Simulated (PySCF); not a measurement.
Species: C6H7BrP2.
Bonds: C1–C2, C2–P3 (aromatic), P3–C4 (aromatic), C4–C5 (aromatic), C5–C6, C5–C7 (aromatic), C7–Br8, C7–P9 (aromatic), C2–P9 (aromatic). Hydrogens: H10, H11, H12 on C1; H13 on C4; H14, H15, H16 on C6.

Level: PBE0/pcSseg-1 in PySCF, non-relativistic, on one gas-phase PBE0-D3(BJ)/def2-SVP geometry that isn't relaxed in the solvent. The solvent is an IEF-PCM continuum (Bondi radii, 1.10 Å for H, scaled by 1.2). The model holds no explicit solvent molecules, cavitation or dispersion. Spin–orbit coupling is left out although an atom past zinc is present.

| run | E − E(gas) (kcal/mol) | HOMO (eV) | HOMO–LUMO gap (eV) | dipole (D) |
| --- | --- | --- | --- | --- |
| gas | 0.00 | -6.98 | 4.77 | 1.24 |
| P | -3.09 | -7.01 | 4.80 | 1.89 |
| Q | -2.23 | -6.99 | 4.79 | 1.68 |

Q: The runs were made in chloroform and methanol. Which run belongs to which solvent?

A: P = methanol, Q = chloroform. The dielectric constants are 4.711 (chloroform), 32.61 (methanol), and the energy falls further as ε rises. In this model the ground state sees the solvent through ε alone.

Q: How constant is the ratio of the lowering to (ε − 1)/(2ε + 1)?

A: 
```
   solvent  (ε − 1)/(2ε + 1)  E − E(gas) (kcal/mol)  ratio (kcal/mol)  polarisation term (kcal/mol)
chloroform             0.356                  -2.23              -6.3                         -2.48
  methanol             0.477                  -3.09              -6.5                         -3.58
```

The ratio changes by +3.4 % in size from chloroform to methanol. The polarisation term is half the interaction of the solute with the induced surface charges.

Time: 49 s of wall time; peak memory 1.2 GiB. Hardware: one thread, Arm Neoverse V1 (aarch64), shared host with 32 logical CPUs at a one-minute load of 30. This is the whole shielding run at PBE0/pcSseg-1 in methanol, SCF included.
